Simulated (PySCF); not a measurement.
Ga(H)2(OH)(AsH3) (AsGaH6O), SMILES [AsH3].[OH][GaH2] (of its parts, which are bonded in the computed structure), neutral, multiplicity 1.

The structure is a stationary point at PBE0-D3(BJ)/def2-SVP. The structure was generated by enumeration; whether it is a known compound was not checked.

These are TDA-ωB97X/def2-SVPD in PySCF values and carry that method's errors.

Vertical excitations. Gas-phase values at a fixed geometry.

Computed lowest excited states:
```
state  energy (eV)  λ (nm)      f                                                                 main pairs
-----  -----------  ------  -----  -------------------------------------------------------------------------
S1            6.77     183  0.010                         HOMO→LUMO 36 %, HOMO→LUMO+2 32 %, HOMO→LUMO+1 15 %
S2            6.89     180  0.007                     HOMO−1→LUMO 49 %, HOMO−1→LUMO+1 18 %, HOMO→LUMO+2 11 %
S3            7.18     173  0.376                         HOMO→LUMO 53 %, HOMO→LUMO+2 17 %, HOMO→LUMO+1 11 %
S4            7.27     170  0.023                                                           HOMO→LUMO+3 70 %
S5            7.45     166  0.061     HOMO−1→LUMO+2 37 %, HOMO→LUMO+1 19 %, HOMO→LUMO+2 7 %, HOMO−1→LUMO 6 %
S6            7.52     165  0.101  HOMO−1→LUMO+2 31 %, HOMO→LUMO+1 19 %, HOMO→LUMO+2 19 %, HOMO−3→LUMO+2 6 %
S7            7.88     157  0.110                   HOMO−1→LUMO+1 46 %, HOMO−1→LUMO+2 12 %, HOMO−1→LUMO 11 %
S8            8.03     154  0.136                                       HOMO−2→LUMO 44 %, HOMO−2→LUMO+1 23 %
S9            8.19     151  0.026  HOMO−3→LUMO+2 34 %, HOMO−1→LUMO+3 15 %, HOMO→LUMO+6 11 %, HOMO→LUMO+4 7 %
S10           8.26     150  0.013                     HOMO−1→LUMO+3 52 %, HOMO−3→LUMO 20 %, HOMO→LUMO+4 10 %
T1            6.14     202      0                                                           HOMO→LUMO+2 78 %
T2            6.32     196      0                                       HOMO→LUMO+3 63 %, HOMO−3→LUMO+3 17 %
T3            6.53     190      0                                                             HOMO→LUMO 62 %
T4            6.62     187      0                       HOMO−1→LUMO 52 %, HOMO−1→LUMO+1 18 %, HOMO→LUMO 10 %
```
Triplets are in the Tamm–Dancoff approximation.
